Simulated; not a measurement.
Consider the redistribution: `N[SiH](N)F` + `[CH3][GaH][O]CF` → `N[SiH](F)OCF` + `[CH3][GaH][NH2]`.

Calculated with an electronic-structure code (gas phase, PBE0-D4/def2-TZVP geometries, no zero-point term in ΔE). CCSD(T)/CBS adds triple-zeta CCSD(T) − MP2 to the extrapolated MP2 energy (def2 sets, frozen cores). Functionals use def2-TZVPP. B3LYP here is the variant with VWN-RPA as its local correlation; programs differ in this. For Ga outer-core shells are correlated without core-valence functions, which leaves a few kJ/mol of doubt a bond. Scalar relativity is left out up to krypton. Each species was taken in one conformer, which may not be the lowest.

```json
{"level": "PBE-D4", "ΔE (kcal/mol)": "-1.8", "difference from CCSD(T)/CBS": "1.9"}
{"level": "r2SCAN-D4", "ΔE (kcal/mol)": "-2.4", "difference from CCSD(T)/CBS": "1.3"}
{"level": "PBE0-D4", "ΔE (kcal/mol)": "-2.3", "difference from CCSD(T)/CBS": "1.4"}
{"level": "B3LYP-D4", "ΔE (kcal/mol)": "-2.4", "difference from CCSD(T)/CBS": "1.3"}
{"level": "ωB97X-V", "ΔE (kcal/mol)": "-2.5", "difference from CCSD(T)/CBS": "1.2"}
{"level": "ωB97M-V", "ΔE (kcal/mol)": "-2.6", "difference from CCSD(T)/CBS": "1.1"}
{"level": "B2PLYP", "ΔE (kcal/mol)": "-2.8", "difference from CCSD(T)/CBS": "0.9"}
{"level": "PBE", "ΔE (kcal/mol)": "-2.0", "difference from CCSD(T)/CBS": "1.7"}
{"level": "r2SCAN", "ΔE (kcal/mol)": "-2.4", "difference from CCSD(T)/CBS": "1.3"}
{"level": "PBE0", "ΔE (kcal/mol)": "-2.5", "difference from CCSD(T)/CBS": "1.2"}
{"level": "B3LYP", "ΔE (kcal/mol)": "-2.7", "difference from CCSD(T)/CBS": "1.0"}
{"level": "HF/def2-TZVPP", "ΔE (kcal/mol)": "-3.4", "difference from CCSD(T)/CBS": "0.3"}
{"level": "MP2/def2-TZVPP", "ΔE (kcal/mol)": "-2.9", "difference from CCSD(T)/CBS": "0.8"}
{"level": "SCS-MP2/def2-TZVPP", "ΔE (kcal/mol)": "-2.9", "difference from CCSD(T)/CBS": "0.8"}
{"level": "CCSD/def2-TZVPP", "ΔE (kcal/mol)": "-3.2", "difference from CCSD(T)/CBS": "0.5"}
{"level": "CCSD(T)/def2-TZVPP", "ΔE (kcal/mol)": "-3.0", "difference from CCSD(T)/CBS": "0.7"}
{"level": "HF/def2-QZVPP", "ΔE (kcal/mol)": "-3.7", "difference from CCSD(T)/CBS": "0.0"}
{"level": "MP2/def2-QZVPP", "ΔE (kcal/mol)": "-3.4", "difference from CCSD(T)/CBS": "0.3"}
{"level": "SCS-MP2/def2-QZVPP", "ΔE (kcal/mol)": "-3.4", "difference from CCSD(T)/CBS": "0.3"}
{"level": "HF/CBS(def2)", "ΔE (kcal/mol)": "-3.7", "difference from CCSD(T)/CBS": "0.0"}
{"level": "MP2/CBS(def2)", "ΔE (kcal/mol)": "-3.6", "difference from CCSD(T)/CBS": "0.1"}
{"level": "CCSD/CBS(def2)", "ΔE (kcal/mol)": "-3.9", "difference from CCSD(T)/CBS": "-0.2"}
{"level": "CCSD(T)/CBS", "ΔE (kcal/mol)": "-3.7", "difference from CCSD(T)/CBS": "0"}
```

Largest T1 diagnostic among the species: 0.013.

CCSD(T)/CBS has its own doubt, a few kJ/mol and more with outer-core shells, so smaller differences from it don't rank the levels.

Wall times of runs on species here (9 to 11 atoms): PBE-D4/def2-TZVPP single point (4 runs), 2.6 to 2.9 s each; B3LYP-D4/def2-TZVPP single point (4 runs), 3.9 to 6 s each; wB97X-V/def2-TZVPP single point (4 runs), 8 to 9.5 s each; wB97M-V/def2-TZVPP single point (4 runs), 11 to 14 s each; PBE0-D4/def2-TZVP relaxation (4 runs), 27 to 87 s each; CCSD(T)/def2-TZVPP single point (4 runs), 85 s to 5.3 min each. They ran on 2 to 4 threads of Arm Neoverse V1 or Arm Neoverse V2 (where recorded). Some hosts were shared, and the program was a development build.
